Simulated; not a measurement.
Program: an electronic-structure code. Geometries: PBE0-D4/def2-TZVP. ΔE: electronic, gas phase. CCSD(T)/CBS is the MP2 limit (def2-TZVPP, def2-QZVPP) plus CCSD(T) − MP2 in def2-TZVPP, frozen cores. DFT in def2-TZVPP. For As outer-core shells are correlated without core-valence functions, which leaves a few kJ/mol of doubt a bond. Scalar relativity is left out up to krypton. One conformer a species, not always the lowest.

Consider the substitution at a C–Zn bond: `N[CH]([SiH3])[ZnH]` + `[AsH3]` → `NC([SiH3])[AsH2]` + `[ZnH2]`.

`N[CH]([SiH3])[ZnH]`:

```xyz
11

N     0.426    1.566   -0.154
C     0.547    0.096   -0.086
Si   -0.871   -0.716   -0.990
Zn    0.716   -0.659    1.734
H    -0.437    1.885    0.268
H     1.180    2.033    0.333
H     1.444   -0.199   -0.646
H    -0.976   -0.314   -2.421
H    -2.163   -0.364   -0.330
H    -0.707   -2.196   -0.909
H     0.842   -1.132    3.202
```

`[AsH3]`:

Z-matrix (Å, degrees):
```
As
H 1 1.522
H 1 1.522 2 92.0
H 1 1.522 2 92.0 3 -92.1
```

`NC([SiH3])[AsH2]`:

Cartesian coordinates in Å:
```
N -0.115 -1.689 -0.217
C -0.514 -0.312 0.038
Si 0.546 0.882 -0.952
As -0.314 0.004 1.994
H -0.162 -1.912 -1.204
H -0.707 -2.348 0.275
H -1.575 -0.094 -0.167
H 1.967 0.781 -0.535
H 0.455 0.555 -2.407
H 0.053 2.269 -0.747
H -0.788 1.453 1.957
H 1.154 0.410 1.964
```

`[ZnH2]`:

```xyz
3

Zn    0.000    0.000    0.000
H    -0.386    1.375   -0.588
H     0.386   -1.375    0.588
```

Question: Is it downhill or uphill in electronic energy at CCSD(T)/CBS, and by how much? (Estimate.)

Answer: Computed: Nearly level: ΔE = +0.9 kJ/mol.

Question: What do these levels give: ωB97X-V, B2PLYP, CCSD/def2-TZVPP, MP2/def2-QZVPP, SCS-MP2/def2-QZVPP, CCSD/CBS(def2)? (Best estimate.)

Answer: the program gave: ωB97X-V -1.9, B2PLYP 3.7, CCSD/def2-TZVPP -3.0, MP2/def2-QZVPP -1.1, SCS-MP2/def2-QZVPP -2.2, CCSD/CBS(def2) 0.1 kJ/mol.

Largest T1 diagnostic among the species: 0.016.

The D4 term adds −7.5 kJ/mol with B3LYP and −4.0 kJ/mol with PBE0; it sums over pairs of atoms, weighted by their polarisabilities, and B3LYP, whose exchange is more repulsive, gets the larger term. From PBE to PBE0 (25 % exact exchange), in def2-TZVPP and without D4, ΔE moves by −6.2 kJ/mol.

B3LYP here is the variant with VWN-RPA as its local correlation; programs differ in this.

Wall-clock times of runs on species here (3 to 12 atoms): PBE0-D4/def2-TZVPP single point (4 runs), 0.35 to 4.1 s each on 2 to 4 threads; wB97X-V/def2-TZVPP single point (4 runs), 0.8 to 10 s each on 2 to 4 threads; PBE0-D4/def2-TZVP vibrational analysis (2 runs), 4.7 to 9 s each on 2 threads; MP2/def2-QZVPP single point, 33 s on 4 threads; CCSD(T)/def2-TZVPP single point (2 runs), 0.95 s to 4.2 min each on 2 to 4 threads; CCSD(T)/def2-QZVPP single point, 2.5 min on 2 threads. The processor was Arm Neoverse V1 (where recorded). Some hosts were shared, so the times are rough. The program was a development build.
